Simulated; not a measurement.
A structure relaxed at r2SCAN-D4/def2-SVP, charge 0, singlet:

```csv
atom,x (Å),y (Å),z (Å)
C1,-1.2749,-1.5011,-0.2244
C2,1.8478,-1.3029,-0.8246
C3,0.2725,1.2459,0.2751
C4,-0.8221,1.9598,1.0573
Sb5,0.5162,-0.8614,0.8451
H6,-2.1748,-1.1924,0.3281
H7,-1.2829,-2.5977,-0.3149
H8,-1.2919,-1.0531,-1.2297
H9,2.8432,-0.8759,-0.6310
H10,1.4422,-0.8750,-1.7539
H11,1.9514,-2.3920,-0.9412
H12,0.0688,1.2567,-0.8095
H13,1.2518,1.7313,0.4267
H14,-0.9225,3.0142,0.7466
H15,-1.8069,1.4857,0.9095
H16,-0.6179,1.9580,2.1408
```

Question: Give its formula, name or SMILES.

Answer: SbMe2Et (C₄H₁₁Sb).

Question: Summarise the bond lengths by kind (pairs closer than 1.2 times the sum of covalent radii, bridged metal pairs left out).

Answer: 3 × C–Sb 2.18 to 2.20 Å; 1 × C–C 1.52 Å; 11 × C–H 1.10 Å.

In the def2 sets Sb takes a core potential; there is no spin–orbit coupling.

Cost: the r2SCAN-D4/def2-SVP relaxation behind this (16 atoms in its input) needed 11 s (wall time) on 4 threads of Arm Neoverse V2. The host was shared, and the program was a development build.
